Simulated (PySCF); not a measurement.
# Quadrupole couplings in In(CNMe)H3, C₂H₆InN

Bonds: In1-C2 2.415 Å, C2-N3 1.162 Å, N3-C4 1.408 Å. In1 carries H8, H9, H10; C4 carries H5, H6, H7.

Method: field gradients with picture change at PBE0/pcSseg-1 (x2c-TZVPall-2c with s functions decontracted on In), 2c X2C, spin–orbit coupling included (SNSO), isolated molecule, Gaussian nuclear model, PBE0-D3(BJ)/def2-SVP geometry; PySCF 2.14.0.

Quadrupole moments (barn): 115In 0.77, 14N 0.02044.

Task: Give Vzz, the asymmetry η and eQq/h.

Result: 
```json
{"nucleus": "115In", "atoms": "In1", "Vzz (au)": "5.056", "η": "0.00", "eQq/h (MHz)": "914.7"}
{"nucleus": "14N", "atoms": "N3", "Vzz (au)": "0.109", "η": "0.00", "eQq/h (MHz)": "0.52"}
```

Task: What do the heavy atoms' gradients become without picture change?

Result: 
```csv
atoms,with picture change,without
In1,5.056,5.550
```

Vzz in au. Without picture change the untransformed operator acts on decoupled orbitals, whose amplitude near the nucleus is too large.

The PySCF run behind this (10 atoms in its input) took 66 s of wall time on one thread of Intel Xeon Platinum 8488C, with a peak memory of 1.2 GiB. The host was shared with other jobs.
